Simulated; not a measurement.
Reactions of CH10B2Si2 (`B[SiH2]B[SiH2]C`).

Calculated with an electronic-structure code (gas phase, PBE0-D4/def2-TZVP geometries, no zero-point term in ΔE). CBS: MP2 limit from def2 TZ/QZ plus the TZ coupled-cluster correction, frozen cores. This one scheme is used for every species. DFT in def2-TZVPP. For As, Ge outer-core shells are correlated without core-valence functions, which leaves a few kJ/mol of doubt a bond. Scalar relativity is left out up to krypton. One conformer a species, not always the lowest. Close contacts that the SMILES don't draw, and that count in the energies: Cl···B 2.25 Å in `B[SiH2][SiH](C)Cl`.

```json
{"reaction": "`B[SiH2]B[SiH2]C` + `CCS` → `CCS[SiH2]C` + `B[SiH2]B`", "ωB97M-V (kJ/mol)": "-70", "HF/CBS(def2) (kJ/mol)": "-76"}
{"reaction": "`B[SiH2]B[SiH2]C` + `C#C[SiH](C)Cl` → `B[SiH2][SiH](C)Cl` + `C#CB[SiH2]C`", "ωB97M-V (kJ/mol)": "-31", "HF/CBS(def2) (kJ/mol)": "15"}
{"reaction": "`B[SiH2]B[SiH2]C` + `[CH3][AlH][GeH3]` → `C[SiH2]B[SiH3]` + `B[CH2][AlH][GeH3]`", "ωB97M-V (kJ/mol)": "-59", "HF/CBS(def2) (kJ/mol)": "-55"}
{"reaction": "`B[SiH2]B[SiH2]C` + `[AsH3]` → `C[SiH2][AsH2]` + `B[SiH2]B`", "ωB97M-V (kJ/mol)": "-39", "HF/CBS(def2) (kJ/mol)": "-48"}
{"reaction": "`B[SiH2]B[SiH2]C` + CH₃SH → `B[SiH2]CS` + `B[SiH2]C`", "ωB97M-V (kJ/mol)": "7", "HF/CBS(def2) (kJ/mol)": "-6"}
{"reaction": "`B[SiH2]B[SiH2]C` + `CSC=N` → `BN=CSC` + `C[SiH2]B[SiH3]`", "ωB97M-V (kJ/mol)": "-136", "HF/CBS(def2) (kJ/mol)": "-130"}
{"reaction": "`B[SiH2]B[SiH2]C` + `[CH3][GeH3]` → `B[SiH2][CH2][GeH3]` + `B[SiH2]C`", "ωB97M-V (kJ/mol)": "1", "HF/CBS(def2) (kJ/mol)": "-13"}
{"reaction": "`B[SiH2]B[SiH2]C` + `F[SiH3]` → `B[SiH2]F` + `C[SiH2]B[SiH3]`", "ωB97M-V (kJ/mol)": "10", "HF/CBS(def2) (kJ/mol)": "2"}
```

Question: Give the CCSD(T)/CBS values in the same order. (Best estimate.)

Answer: the program gave: -68, -21, -54, -40, 11, -129, 2, 13 kJ/mol.

Largest T1 diagnostic: 0.015, for `BN=CSC`.

Wall times of runs on species here (4 to 15 atoms): PBE0-D4/def2-TZVPP single point (21 runs), 0.35 to 6 s each on 2 to 4 threads, plus one NVIDIA H100 GPU for one of the runs; PBE0-D4/def2-TZVP vibrational analysis (13 runs), 4.7 s to 3.8 min each on 2 to 4 threads. They ran on various AMD EPYC, Arm Neoverse and Intel Xeon processors (where recorded). Some hosts and some GPUs were shared with other jobs. The program was a development build.
